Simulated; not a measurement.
A set of 12 reactions (redistribution), with CCSD(T)/CBS values in kJ/mol:

| reaction | ΔE |
| --- | --- |
| `[OH][Ti]([OH])([OH])[OH]` + `NB(S)[SiH2][SiH3]` → `[NH2][Ti]([OH])([OH])[OH]` + `OB(S)[SiH2][SiH3]` | 48.4 |
| `BN=CC` + `BC([SiH3])[SiH2]Cl` → `BC(B)[SiH3]` + `C/C=N\[SiH2]Cl` | 58.9 |
| `[SiH3][N]([SiH3])[GeH]` + `O[Si]Cl` → `[OH][GeH]` + `[SiH3]N([SiH3])[Si]Cl` | 33.2 |
| `O=C=NBF` + `B[Te]C` → `BN=C=O` + `C[Te]BF` | 32.8 |
| `C=C[SiH2]CN` + `[SiH3][O][GeH3]` → `C=C[SiH2]O[SiH3]` + `N[CH2][GeH3]` | -71.7 |
| `CB(C)BN` + `[NH2][Ga]([F])[F]` → `CBBN` + `C[NH][Ga]([F])[F]` | 89.2 |
| `N[SiH](N)[GeH3]` + `C=[CH][GaH][F]` → `C=[CH][GaH][GeH3]` + `N[SiH](N)F` | -98.7 |
| `[F][Ge]([F])([Cl])[SeH]` + `[CH3][GeH]([CH3])[Cl]` → `[CH3][GeH]([Cl])[SeH]` + `[CH3][Ge]([F])([F])[Cl]` | -26.5 |
| `[CH3][GeH]([NH2])[OH]` + `B[SiH2]C` → `[BH2][GeH]([CH3])[OH]` + `C[SiH2]N` | -36.7 |
| `S[S][In]([Br])[Br]` + `FC[SiH3]` → `[Br][InH][Br]` + `FC([SiH3])SS` | 104.4 |
| `C[NH][AlH2]` + `C=C1S[SiH]1Cl` → `C[NH][AlH][Cl]` + `C=C1[SiH2]S1` | -74.8 |
| `[OH][Y]([OH])[Cl]` + `O[SiH](F)O[SiH2]F` → `[OH][Y]([F])[Cl]` + `O[SiH](O)O[SiH2]F` | -7.4 |

Gas-phase electronic energies from the program, PBE0-D4/def2-TZVP geometries. CCSD(T)/CBS adds triple-zeta CCSD(T) − MP2 to the extrapolated MP2 energy (def2 sets, frozen cores). This one scheme is used for every species. Functionals use def2-TZVPP. B3LYP here is the variant with VWN-RPA as its local correlation; programs differ in this. Elements past krypton have def2 core potentials. For Br, Ga, Ge, In, Se, Te, Ti, Y outer-core shells are correlated without core-valence functions, which leaves a few kJ/mol of doubt a bond. Scalar relativity is left out up to krypton. One conformer a species, not always the lowest.

Question: Give the mean, mean absolute and largest difference (level minus CCSD(T)/CBS, kJ/mol) for: r2SCAN-D4, PBE0-D4, B3LYP-D4, ωB97X-V, B2PLYP, r2SCAN, PBE0, HF/def2-TZVPP, MP2/def2-TZVPP, CCSD(T)/def2-TZVPP, SCS-MP2/def2-QZVPP, HF/CBS(def2), MP2/CBS(def2), CCSD/CBS(def2). (Best estimate.)

Answer: Computed: 
```json
{"level": "r2SCAN-D4", "mean": "1.2", "mean absolute": "4.2", "largest": "7.7"}
{"level": "PBE0-D4", "mean": "1.4", "mean absolute": "4.5", "largest": "8.2"}
{"level": "B3LYP-D4", "mean": "0.8", "mean absolute": "3.7", "largest": "7.7"}
{"level": "ωB97X-V", "mean": "0.2", "mean absolute": "4.6", "largest": "-10.7"}
{"level": "B2PLYP", "mean": "1.3", "mean absolute": "2.4", "largest": "4.8"}
{"level": "r2SCAN", "mean": "1.3", "mean absolute": "4.0", "largest": "7.6"}
{"level": "PBE0", "mean": "1.6", "mean absolute": "4.1", "largest": "8.2"}
{"level": "HF/def2-TZVPP", "mean": "-1.0", "mean absolute": "4.9", "largest": "11.6"}
{"level": "MP2/def2-TZVPP", "mean": "1.6", "mean absolute": "1.7", "largest": "5.1"}
{"level": "CCSD(T)/def2-TZVPP", "mean": "1.4", "mean absolute": "2.2", "largest": "3.7"}
{"level": "SCS-MP2/def2-QZVPP", "mean": "0.5", "mean absolute": "1.9", "largest": "-3.1"}
{"level": "HF/CBS(def2)", "mean": "-1.4", "mean absolute": "4.8", "largest": "11.3"}
{"level": "MP2/CBS(def2)", "mean": "0.3", "mean absolute": "1.9", "largest": "3.9"}
{"level": "CCSD/CBS(def2)", "mean": "-0.5", "mean absolute": "1.3", "largest": "-2.1"}
```

The largest T1 diagnostic in the set is 0.024, for `[NH2][Ti]([OH])([OH])[OH]` (customary mark 0.02).

CCSD(T)/CBS is a level of theory with its own doubt, and the functionals carry their triple-zeta basis error, so these figures describe this set and don't rank the functionals.

Wall times of runs on species here (4 to 14 atoms): PBE0-D4/def2-TZVPP single point (48 runs), 1.1 to 11 s each on 2 to 4 threads; r2SCAN-D4/def2-TZVPP single point (48 runs), 1.7 to 28 s each on 2 to 4 threads; wB97X-V/def2-TZVPP single point (48 runs), 2.6 to 23 s each on 2 to 4 threads; MP2/def2-QZVPP single point (45 runs), 4.1 to 72 s each on 2 to 4 threads, plus one NVIDIA H100 GPU for one of the runs; PBE0-D4/def2-TZVP relaxation (48 runs), 7.5 s to 3.2 min each on 2 to 4 threads, plus one NVIDIA H100 GPU for one of the runs; CCSD(T)/def2-TZVPP single point (48 runs), 3.5 s to 16 min each on 2 to 4 threads, plus one NVIDIA H100 GPU for 2 of the runs. They ran on various AMD EPYC, Arm Neoverse and Intel Xeon processors (where recorded). Some hosts and some GPUs were shared, so the times are rough. The program was a development build.
